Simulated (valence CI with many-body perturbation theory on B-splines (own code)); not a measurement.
## Which ion has this spectrum?

A relativistic CI+MBPT calculation for an atom or ion with 7 electrons gives these levels (eV):

| J | Parity | E | g |
| --- | --- | --- | --- |
| 3/2 | odd | 0 | 1.26 |
| 3/2 | odd | 9079 | 1.40 |
| 5/2 | odd | 9093 | 1.11 |
| 1/2 | odd | 9200 | 0.54 |
| 5/2 | even | 9703 | 1.38 |
| 1/2 | even | 9894 | 1.89 |
| 3/2 | even | 9897 | 1.13 |
| 1/2 | even | 17935 | 1.95 |
| 1/2 | odd | 18125 | 0.61 |
| 3/2 | odd | 18336 | 1.25 |
| 3/2 | even | 18857 | 1.56 |
| 5/2 | even | 18895 | 1.23 |
| 3/2 | even | 19035 | 0.94 |
| 1/2 | even | 19038 | 1.29 |

The energies are calculated, and their last digits are not significant.

Which is it?
A. Hs101+
B. Db98+
C. Sg99+
D. Mt102+

A. Hs101+, ground level (2s^2 2p1/2^2 2p3/2) J=3/2.

Run time: the calculation behind this took 2.7 min of wall time on one thread of Arm Neoverse V2. The host was shared with other jobs, which can slow a run.
